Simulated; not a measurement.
Reactions of `OB1BC1`.

Calculated with an electronic-structure code (gas phase, PBE0-D4/def2-TZVP geometries, no zero-point term in ΔE). CCSD(T)/CBS adds triple-zeta CCSD(T) − MP2 to the extrapolated MP2 energy (def2 sets, frozen cores). This one scheme is used for every species, atoms too. DFT in def2-TZVPP. Open shells (•) are unrestricted, without spin–orbit coupling. Spin–orbit coupling would lower the free atoms: a little for B, C, O. Elements past krypton have def2 core potentials. For Br, I outer-core shells are correlated without core-valence functions, so the limit isn't a true one: a few kJ/mol of doubt a bond, and 10 to 20 or more in all where bonds break to atoms. Scalar relativity is left out up to krypton. One conformer a species, not always the lowest. Close contacts that the SMILES don't draw, and that count in the energies: H···B 1.43 Å in `B1BC1`; H···B 1.49 Å in `BrB1BC1`; H···B 1.43 Å in `IB1BC1`.

| reaction | revPBE-D4 (kJ/mol) | r2SCAN-D4 (kJ/mol) | CCSD(T)/CBS(def2) (kJ/mol) |
| --- | --- | --- | --- |
| `OB1BC1` + NH₃ → `NB1BC1` + H₂O | 11 | 16 | 11 |
| `OB1BC1` + H₂ → `B1BC1` + H₂O | 88 | 89 | 77 |
| `OB1BC1` → `BB1CO1` | 51 | 59 | 57 |
| `OB1BC1` + HBr → `BrB1BC1` + H₂O | 43 | 48 | 39 |
| `OB1BC1` + H–F → `FB1BC1` + H₂O | -6 | -10 | -7 |
| `OB1BC1` + `[SiH3]S` → `[SiH3]SB1BC1` + H₂O | 37 | 49 | 42 |
| `OB1BC1` + HI → `IB1BC1` + H₂O | 50 | 56 | 41 |
| `OB1BC1` → 2 B• + C• + 4 H• + O• | 3144 | 3181 | 3116 |

Largest T1 diagnostic: 0.016, for `BB1CO1`.

Wall times of runs on species here (2 to 11 atoms): revPBE-D4/def2-TZVPP single point (15 runs), 0.1 to 2.5 s each; PBE0-D4/def2-TZVPP single point (15 runs), 0.05 to 3.5 s each; CCSD(T)/def2-TZVPP single point (15 runs), 0.1 to 97 s each; PBE0-D4/def2-TZVP vibrational analysis (15 runs), 0.15 s to 2.1 min each. They ran on 2 to 4 threads of various AMD EPYC and Arm Neoverse processors (where recorded). Some hosts were shared, and the program was a development build.
